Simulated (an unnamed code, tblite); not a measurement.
Forces on (LiMe)3 ring (C₃H₉Li₃) at its PBE-D4/def2-SVP geometry. Total charge 0; singlet.

The xTB rows come from tblite.

GFN1-xTB (tblite), largest force 0.72 eV/Å:

```xyz
15
positions Å, forces eV/Å
Li    1.067    0.909   -0.608   -0.115   -0.134    0.086
C     0.694   -0.309   -2.228    0.240   -0.140   -0.665
Li   -0.622   -1.097   -0.838    0.087    0.151    0.098
C    -1.662   -1.380    0.912   -0.527   -0.391    0.299
Li   -0.435    0.205    1.439    0.042   -0.043   -0.194
C     0.967    1.693    1.312    0.335    0.521    0.360
H     1.792   -0.150   -2.393   -0.449    0.095    0.076
H     0.561   -1.341   -2.642   -0.091    0.391    0.170
H     0.208    0.344   -2.996    0.309   -0.334    0.277
H    -2.531   -1.540    0.222    0.426   -0.046    0.199
H    -2.179   -1.009    1.834    0.295   -0.116   -0.283
H    -1.344   -2.414    1.198   -0.264    0.437   -0.150
H     0.265    2.516    1.603    0.347   -0.377   -0.007
H     1.376    1.317    2.285   -0.289    0.197   -0.336
H     1.843    2.255    0.899   -0.345   -0.212    0.070
```

GFN2-xTB (tblite), largest force 1.08 eV/Å:

```
Li -0.147 -0.103 0.096
C 0.308 -0.107 -1.026
Li 0.092 0.150 0.092
C -0.750 -0.670 0.391
Li 0.036 -0.058 -0.188
C 0.395 0.765 0.635
H -0.531 -0.053 0.045
H 0.046 0.480 0.148
H 0.307 -0.396 0.425
H 0.428 0.042 0.350
H 0.223 -0.205 -0.394
H -0.220 0.590 -0.160
H 0.418 -0.449 -0.134
H -0.221 0.227 -0.487
H -0.385 -0.212 0.208
```

PBE0-D4/def2-TZVP (unnamed code), largest force 0.59 eV/Å:

```
Li -0.010 -0.001 0.008
C 0.175 -0.062 -0.555
Li 0.004 0.006 -0.003
C -0.416 -0.362 0.206
Li -0.004 -0.010 -0.004
C 0.217 0.414 0.354
H -0.485 -0.080 0.080
H 0.065 0.449 0.185
H 0.220 -0.304 0.381
H 0.386 0.085 0.308
H 0.222 -0.160 -0.408
H -0.130 0.497 -0.139
H 0.318 -0.387 -0.147
H -0.181 0.158 -0.447
H -0.382 -0.246 0.182
```

Wall time with 15 atoms in the input: PBE0-D4/def2-TZVP single point in the unnamed code, 2.9 s on 4 threads, on Arm Neoverse V1. The hosts were shared, so the times are rough. The unnamed code was a development build.
